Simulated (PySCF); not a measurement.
In(F)3(HOMe) (CH₄F₃InO), SMILES OC.[F][In]([F])[F] (of its parts, which are bonded in the computed structure), neutral, multiplicity 1.

Coordinates come from a B3LYP-D3(BJ)/def2-SVP optimisation. The structure was generated by enumeration; whether it is a known compound was not checked. The def2 effective core potentials stand for the cores of In; spin–orbit coupling is left out.

Vertical ionisation energy (IE) and electron affinity (EA) in eV. Rows of orbital energies are one-electron estimates. Where ΔSCF, EOM or ADC give a negative EA the extra electron is unbound and the value depends on the basis.

```tsv
level	IE	EA
−ε(HOMO), −ε(LUMO), ωB97X/def2-TZVP (PySCF)	12.61	0.32
−ε(HOMO), −ε(LUMO), PBE/def2-TZVP (PySCF)	8.29	3.36
```
